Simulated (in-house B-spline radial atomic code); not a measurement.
Settings and results of a run for S¹¹⁺. Computed with a B-spline radial code for spherical atoms: non-relativistic revTPSS, spin-polarised, spherical fractional occupations, point nucleus.

Command:
```bash
python run_scf.py task.json out
```
Settings:
```
Z                16
configuration    [He] 2s2 2p1
hamiltonian      nr
method           revtpss,revtpss
spin_polarised   True
```

Output (hartree, bohr):
```
 radial grid: 37 intervals, B-splines of order 8, outer radius 3.4188 bohr

 iter        energy (Eh)    residual
    1        -316.489239    4.23e-02
    2        -316.490632    9.93e-04
    3        -316.490632    5.10e-04
    4        -316.490632    2.62e-04
    5        -316.490632    7.41e-06
    6        -316.490632    7.88e-08

 total energy                      -316.49063
 kinetic                             316.3466
 electron-nucleus                   -666.5701
 Hartree                              48.1321
 exchange-correlation                -14.3992

 orbital      occ     eigenvalue          <r>       <r^2>       <1/r>       <r^4>       r_max
 1s up      1.000      -105.8562    0.0966518   0.0125293      15.622 0.000401101     0.06363
 1s down    1.000      -105.7207     0.096488   0.0124819     15.6395 0.000397958     0.06361
 2s up      1.000       -21.0328     0.421659    0.208044     3.50152   0.0724538      0.3595
 2s down    1.000       -20.7578     0.424461      0.2108     3.46861    0.074456      0.3617
 2p up      1.000       -19.6183     0.368596    0.164429     3.42894   0.0518997      0.2902
```

Time taken, with all properties: 0.08 s on 1 thread of Arm Neoverse V1, with other jobs on the host.
